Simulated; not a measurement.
All-electron atom: the lead ion Pb2+ in [Hg]. Method: scalar-relativistic Kohn-Sham, LDA (Slater exchange, VWN5 correlation), spin-polarised, spherical densities, finite nucleus; Fermi nuclear charge, rms radius 5.5012 fm; computed with a radial shooting solver on a logarithmic mesh with Libxc functionals.

Unscreened Slater integrals over Kohn-Sham orbitals (hartree). They are taken over the spin-up orbitals. Empty in this configuration: 6p.

integral       value
F0(6s,6s)    0.41526
F0(6s,5d)    0.48951
G2(6s,5d)    0.10688
F0(6s,5p)    0.51144
G1(6s,5p)   0.039511
F0(6s,4f)    0.54419
G3(6s,4f)   0.015445
F0(6s,6p)    0.36224
G1(6s,6p)    0.22446
F0(5d,5d)    0.69853
F2(5d,5d)    0.36377
F4(5d,5d)    0.24232
F0(5d,5p)    0.78554
F2(5d,5p)    0.39420
G1(5d,5p)    0.47928
G3(5d,5p)    0.29781
F0(5d,4f)    0.90297
F2(5d,4f)    0.21654
F4(5d,4f)    0.10133
G1(5d,4f)   0.065501
G3(5d,4f)   0.064573
G5(5d,4f)   0.052535
F0(5d,6p)    0.40220
F2(5d,6p)    0.12921
G1(5d,6p)   0.052909
G3(5d,6p)   0.044331
F0(5p,5p)    0.92107
F2(5p,5p)    0.49613
F0(5p,4f)     1.1376
F2(5p,4f)    0.35134
G2(5p,4f)    0.12394
G4(5p,4f)    0.10785
F0(5p,6p)    0.41430
F2(5p,6p)   0.096320
G0(5p,6p)   0.016548
G2(5p,6p)   0.022306
F0(4f,4f)     2.0096
F2(4f,4f)     1.0099
F4(4f,4f)    0.64577
F6(4f,4f)    0.46823
F0(4f,6p)    0.43376
F2(4f,6p)   0.043071
G2(4f,6p)  0.0096408
G4(4f,6p)  0.0090813
F0(6p,6p)    0.32845
F2(6p,6p)    0.17987

Run time: the calculation behind this took 0.4 s of wall time on one thread of Arm Neoverse N1. The host was shared with other jobs.
